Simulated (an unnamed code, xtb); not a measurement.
## Isomers of C5H6F2Se in order of energy

9 gas-phase structures of C5H6F2Se, from a drawn sample of its isomers (lower ones may exist). Each was relaxed with GFN2-xTB; where two conformers were screened, the lower at r2SCAN-D4/def2-SVP//GFN2-xTB is listed:

A. `C=C[C@@]1(F)C[Se][C@@H]1F`, a singlet
B. `FC(F)[C@@H]1C=C[Se]C1`, a singlet
C. `C[C@@]1(F)[Se]C=C[C@H]1F`, a singlet
D. `FC[C@]1(F)C=CC[Se]1`, a singlet
E. `F[C@@H]1C=C[Se][C@@H](F)C1`, a singlet
F. `FC(F)C1=CCC[Se]1`, a singlet
G. `F[C@@H]1C=C[C@H](F)C[Se]1`, a singlet
H. `FC1=C[Se]CC[C@@H]1F`, a singlet
I. `FC1=C(F)[Se]CCC1`, a singlet

Problem. Which do you expect lowest at r2SCAN-D4/def2-SVP//GFN2-xTB, and how would the others follow?

Solution. Calculated order at r2SCAN-D4/def2-SVP//GFN2-xTB: B (0.000), F (0.101), H (0.200), C (0.271), E (0.287), D (0.432), G (0.473), I (0.602), A (1.085) eV. Less than 1 kcal/mol parts C and E; D and G, so the order within those pairs means little.

Energies above the lowest of each column, in eV; the last columns are at r2SCAN-D4/def2-SVP geometries and were run for some of them only (a dash: not run or not comparable):

| structure | GFN2-xTB | HF/STO-3G | r2SCAN-D4/def2-SVP//GFN2-xTB | r2SCAN-D4/def2-SVP | CCSD(T)/def2-SVP + ΔMP2/def2-TZVPP |
| --- | --- | --- | --- | --- | --- |
| B | 0.000 | 0.048 | 0.000 | 0.000 | 0.000 |
| F | 0.053 | 0.057 | 0.101 | 0.077 | 0.098 |
| H | 0.019 | 0.000 | 0.200 | 0.203 | 0.291 |
| C | 0.060 | 0.230 | 0.271 | 0.257 | 0.293 |
| E | 0.076 | 0.242 | 0.287 | 0.293 | 0.325 |
| D | 0.197 | 0.361 | 0.432 | 0.417 | – |
| G | 0.271 | 0.461 | 0.473 | – | – |
| I | 0.227 | 0.024 | 0.602 | – | – |
| A | 0.907 | 1.225 | 1.085 | – | – |

CCSD(T)/def2-SVP + ΔMP2/def2-TZVPP puts B lowest of those it was run on; HF/STO-3G picks H. Flexible structures stand in one conformer each, not always the lowest. Frequencies (GFN2-xTB) were run for B, C, E, F, H alone. ΔMP2 is the change of the MP2 energy from the smaller to the larger basis.

Over these structures GFN2-xTB departs from r2SCAN-D4/def2-SVP//GFN2-xTB by 0.072 eV on average once a common shift is removed. The r2SCAN-D4/def2-SVP//GFN2-xTB energy: about 1.7 s on a shared host (unnamed code, xtb 6.7.1).

Hardware for the timed runs behind this: 4 threads of Intel Xeon Platinum 8488C (Sapphire Rapids). The machines were shared with other jobs. The unnamed code was a development build.
